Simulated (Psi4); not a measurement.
acetylene (C$_{2}$H$_{2}$), singlet, at a GFN2-xTB geometry. Base run: HF/aug-cc-pVTZ (Psi4 1.11).

Here is a job for Psi4.
```
memory 2 GB

molecule {
0 1
  C    -0.00000000   -0.00000000   -0.59686216
  C     0.00000000    0.00000000    0.59686216
  H     0.00000000    0.00000000    1.64657465
  H    -0.00000000   -0.00000000   -1.64657465
}

set basis aug-cc-pvtz

energy('scf')
print_variables()
```

Variants of this job, named by their change:

```
change                                                   ΔE vs base (mEh)  basis functions  orbitals kept  SCF cycles
-------------------------------------------------------  ----------------  ---------------  -------------  ----------
base                                                                0.000              138            138           6
s_tolerance = 1e-3 (with s_orthogonalization canonical)             0.173              138            130           6
s_orthogonalization = symmetric                                     0.000              138            138           6
puream = off                                                       -0.631              160            160           6
s_tolerance = 1e-4 (with s_orthogonalization canonical)             0.083              138            135           6
s_tolerance = 1e-2 (with s_orthogonalization canonical)            64.470              138            119           6
s_tolerance = 1e-5 (with s_orthogonalization canonical)             0.000              138            138           6
s_tolerance = 1e-6 (with s_orthogonalization canonical)             0.000              138            138           6
s_orthogonalization = partialcholesky                               0.000              138            138           6
```
